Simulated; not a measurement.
Reaction (ligand exchange at the Al–N bond): `O=CO[SiH2][NH][AlH2]` + `OCC(F)(F)F` → `FC(F)(F)C[O][AlH2]` + `N[SiH2]OC=O`

Gas-phase electronic energies from the program, PBE0-D4/def2-TZVP geometries. CCSD(T)/CBS adds triple-zeta CCSD(T) − MP2 to the extrapolated MP2 energy (def2 sets, frozen cores). DFT in def2-TZVPP. One conformer a species, not always the lowest. Close contacts that the SMILES don't draw, and that count in the energies: Al···F 2.25 Å in `FC(F)(F)C[O][AlH2]`.

**Question.** Is it downhill or uphill in electronic energy at CCSD(T)/CBS, and by how much? (An estimate is asked.)

**Answer.** Computed: Downhill: ΔE = -26.4 kJ/mol.

**Question.** What do these levels give: PBE0-D4, ωB97X-V, PBE, PBE0, HF/def2-TZVPP, MP2/def2-QZVPP? (Best estimate.)

**Answer.** The program gave: PBE0-D4 -24.6, ωB97X-V -29.6, PBE -25.2, PBE0 -25.1, HF/def2-TZVPP -25.3, MP2/def2-QZVPP -27.0 kJ/mol.

Largest T1 diagnostic among the species: 0.015.

Wall-clock times of runs on species here: PBE0-D4/def2-TZVP vibrational analysis (3 runs), 39 s to 4.6 min each. They ran on 4 threads of AMD EPYC 9R45 or Arm Neoverse V1. Shared hosts; development build.
